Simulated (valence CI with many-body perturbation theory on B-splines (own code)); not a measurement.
Lr82+: E2, M1 decay

Method: valence CI with perturbative core correlation (CI+MBPT): three valence electrons over a frozen Dirac-Fock core [Ar], a basis of 9 s, 9 p, 10 d, 8 f, 5 g, 3 h, 1 i functions for each j, with the one-electron correlation potential Σ1 (screened to all orders), the two-electron term Σ2, the three-electron term Σ3, Breit, model QED; selected single and double excitations, second order for the rest (own B-spline code, finite nucleus).

The last digits are not significant, and no measured levels were compared; by estimate large intervals hold to a few tenths of a per cent, small ones and those within an open d or f shell to about a per cent. The list stops below the first excitations out of the core. Only levels of the ground parity were solved; by the run's estimate the other parity begins above the list, which can be wrong where configurations are misplaced.

Lines 1 to 6 of 6 in falling wavelength, among levels below 2936900 cm⁻¹, chosen from the decays that carry over 1 % of a level's rate. Wavelengths and rates use the calculated energies. Electric multipoles are in the length gauge, E1 and E2 with the static RPA response of the core. Weak lines are less certain than strong ones. Lines between different terms over intervals too small for the method are left out, as are lines whose strength nearly cancels. Branching is blank where the lifetime is uncertain.

Levels are named by their leading jj configuration (3d3/2^4 stands for four electrons in 3d with j = 3/2), which in mixed levels can hold well under half, so a name can repeat and another be missing.

```tsv
λ vac (nm)	Upper	Lower	Type	A (s⁻¹)	Branch %
105.4	(3d3/2^2 3d5/2) J=9/2	(3d3/2^2 3d5/2) J=5/2	E2	1.47e-04	
85.95	(3d3/2^2 3d5/2) J=7/2	(3d3/2^2 3d5/2) J=5/2	M1	1.38e+04	6.3
3.711	(3d3/2^2 3d5/2) J=5/2	(3d3/2^3) J=3/2	M1	3.99e+08	100.0
3.614	(3d3/2^2 3d5/2) J=3/2	(3d3/2^3) J=3/2	M1	3.10e+08	100.0
3.558	(3d3/2^2 3d5/2) J=7/2	(3d3/2^3) J=3/2	E2	2.07e+05	93.7
3.530	(3d3/2^2 3d5/2) J=1/2	(3d3/2^3) J=3/2	M1	1.12e+08	99.6
```

The run behind this needed 32 s on one thread of Arm Neoverse V1. The host was shared with other jobs, which can slow a run.
